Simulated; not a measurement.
Results of a calculation; reference values are marked as such.
Neutral technetium, 43 electrons, occupied as [Kr] 4d6 5s1 (not the ground configuration). Level of theory: scalar-relativistic Kohn-Sham, SCAN, spin-polarised, spherical densities, finite nucleus; open shells are filled with parallel spins first (spin-orbit coupling, left out, can overturn this in heavy ions); meta-GGA in the generalised Kohn-Sham scheme; Fermi nuclear charge, rms radius 4.4112 fm (a radial shooting solver on a logarithmic mesh with Libxc functionals).

Unscreened Slater integrals over Kohn-Sham orbitals (eV). They are taken over the spin-up orbitals.

integral,value
"F0(5s,5s)",7.4323
"F0(5s,4d)",8.9321
"G2(5s,4d)",1.9527
"F0(5s,4p)",9.4379
"G1(5s,4p)",0.55430
"F0(5s,4s)",9.5185
"G0(5s,4s)",0.34885
"F0(4d,4d)",13.836
"F2(4d,4d)",6.6674
"F4(4d,4d)",4.2758
"F0(4d,4p)",16.386
"F2(4d,4p)",7.6645
"G1(4d,4p)",9.3931
"G3(4d,4p)",5.6795
"F0(4d,4s)",16.901
"G2(4d,4s)",6.6315
"F0(4p,4p)",20.703
"F2(4p,4p)",10.886
"F0(4p,4s)",21.727
"G1(4p,4s)",14.743
"F0(4s,4s)",22.937

Derived for the open shells (J is the average intra-shell exchange parameter used in DFT+U). 4d: Racah B = F2/49 - 5 F4/441 = 0.08759 eV, C = 35 F4/441 = 0.3393 eV, C/B = 3.87, F4/F2 = 0.641, J = (F2 + F4)/14 = 0.7817 eV.

The calculation behind this took 0.28 s (wall time) on one thread (processor not recorded).
